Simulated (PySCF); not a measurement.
Isomers of C2H9GeN.

All values: CAM-B3LYP/def2-SVPD (PySCF) at PBE0-D3(BJ)/def2-SVP geometries, gas phase, one conformer each. Core orbitals are frozen in the response; Δα² is half the sum of the squared differences of the principal polarisabilities. The calculation is non-relativistic, for germanium too.

Question: Rank by HOMO–LUMO gap, lowest first.
A. `[CH3:1][NH:2][GeH2:3][CH3:4]` with C1–N2–Ge3–C4 -66°
B. `[H][Ge]([H])([H])[N](C)C` (Ge(NMe2)H3)
C. GeH3(NHEt) (`[H][Ge]([H])([H])[NH]CC`)
D. `[CH3:1][CH2:2][GeH2:3][NH2:4]` with C1–C2–Ge3–N4 -179°, C2–Ge3–N4–H -66° and 170°

Answer: B (8.49 eV), C (8.80 eV), A (9.08 eV), D (9.65 eV).

Question: Rank by vertical ionisation energy (ΔSCF), lowest first.
A. `[CH3:1][NH:2][GeH2:3][CH3:4]` with C1–N2–Ge3–C4 -66°
B. GeH3(NHEt) (`[H][Ge]([H])([H])[NH]CC`)
C. `[CH3:1][CH2:2][GeH2:3][NH2:4]` with C1–C2–Ge3–N4 -179°, C2–Ge3–N4–H -66° and 170°

Answer: B (8.49 eV), A (8.68 eV), C (9.51 eV).

All values together:

```
                  SMILES  μ (D)  HOMO (eV)  LUMO (eV)  α (Å³)  Δα (Å³)  ΔSCF removal energy (eV)
       C[CH2][GeH2][NH2]   0.84      -8.60       1.04    9.74     2.10                      9.51
 [H][Ge]([H])([H])[NH]CC   0.64      -7.77       1.03    9.86     2.33                      8.49
[H][Ge]([H])([H])[N](C)C   0.42      -7.51       0.98    9.91     1.81                         –
        C[NH][GeH2][CH3]   0.41      -7.89       1.19    9.75     1.49                      8.68
```

Conformers: `[CH3:1][CH2:2][GeH2:3][NH2:4]` with C1–C2–Ge3–N4 -179°, C2–Ge3–N4–H -66° and 170°; `[H][Ge]([H])([H])[NH]CC`; `[CH3:1][NH:2][GeH2:3][CH3:4]` with C1–N2–Ge3–C4 -66°.

A dash marks a removal energy that wasn't run or isn't settled.

Run times: 4 timed runs behind this (TDDFT CAM-B3LYP/def2-SVPD; inputs of 13 atoms) took 43 to 84 s of wall time each, on one thread of various Arm Neoverse and Intel Xeon processors. The hosts were shared with other jobs.
